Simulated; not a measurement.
Re+, configuration [Xe] 4f14 5d5 6s1.

All-electron calculation, scalar-relativistic Kohn-Sham, BLYP, spin-polarised, spherical densities, finite nucleus; open shells are filled with parallel spins first (spin-orbit coupling, left out, can overturn this in heavy ions); Fermi nuclear charge, rms radius 5.3698 fm. Program: a radial shooting solver on a logarithmic mesh with Libxc functionals.

Energy parts (eV):
| part | energy |
|---|---|
| total | -454163.95 |
| kinetic | 501708.06 |
| electron-nucleus | -1123506.68 |
| Hartree | 176649.08 |
| exchange-correlation | -9014.41 |

Orbitals (lengths in bohr, moments of r in powers of bohr; r(max) is where P^2 peaks; r(90%) holds 90 % of the orbital's charge):
| orbital | occ. | eigenvalue (eV) | <r> | r(90%) | r(max) |
|---|---|---|---|---|---|
| 1s up | 1 | -71650.88 | 0.01804 | 0.0329 | 0.01124 |
| 1s down | 1 | -71650.87 | 0.01804 | 0.0329 | 0.01124 |
| 2s up | 1 | -12429.78 | 0.07622 | 0.118 | 0.06453 |
| 2s down | 1 | -12429.53 | 0.07622 | 0.118 | 0.06453 |
| 2p up | 3 | -10851.44 | 0.06834 | 0.111 | 0.05302 |
| 2p down | 3 | -10851.23 | 0.06834 | 0.111 | 0.05302 |
| 3s up | 1 | -2882.970 | 0.1975 | 0.290 | 0.1820 |
| 3s down | 1 | -2882.884 | 0.1975 | 0.289 | 0.1820 |
| 3p up | 3 | -2417.382 | 0.1979 | 0.296 | 0.1803 |
| 3p down | 3 | -2417.286 | 0.1979 | 0.296 | 0.1803 |
| 3d up | 5 | -1888.694 | 0.1792 | 0.278 | 0.1468 |
| 3d down | 5 | -1888.521 | 0.1792 | 0.278 | 0.1468 |
| 4s up | 1 | -607.0664 | 0.4406 | 0.632 | 0.4126 |
| 4s down | 1 | -606.8184 | 0.4406 | 0.632 | 0.4126 |
| 4p up | 3 | -454.2869 | 0.4686 | 0.681 | 0.4329 |
| 4p down | 3 | -454.0521 | 0.4686 | 0.681 | 0.4330 |
| 4d up | 5 | -262.4256 | 0.5001 | 0.749 | 0.4431 |
| 4d down | 5 | -262.1495 | 0.4999 | 0.748 | 0.4432 |
| 4f up | 7 | -49.5715 | 0.5827 | 0.960 | 0.4167 |
| 4f down | 7 | -49.0719 | 0.5786 | 0.950 | 0.4165 |
| 5s up | 1 | -93.2875 | 1.039 | 1.49 | 0.9391 |
| 5s down | 1 | -91.2658 | 1.032 | 1.48 | 0.9348 |
| 5p up | 3 | -55.3415 | 1.213 | 1.77 | 1.063 |
| 5p down | 3 | -52.7676 | 1.203 | 1.76 | 1.056 |
| 5d up | 5 | -13.7561 | 1.842 | 2.88 | 1.424 |
| 5d down | 0 | -10.7802 | 1.893 | 3.01 | 1.414 |
| 6s up | 1 | -13.3113 | 2.810 | 4.09 | 2.452 |
| 6p up | 0 | -7.2719 | 3.707 | 5.48 | 3.155 |

The highest occupied level is 6s up at -13.311 eV. The density falls to 0.001 e/bohr^3 at r = 4.19 bohr. For comparison, the ionisation energy in NIST's Atomic Spectra Database is 16.6 eV (semi-empirical). In exact Kohn-Sham theory the highest level is minus the ionisation energy, but local and semilocal functionals leave it too shallow, through self-interaction and a potential that decays too fast; potentials with the right tail come closer.

Timing: the run behind this took 0.32 s of wall time on one thread (processor not recorded).
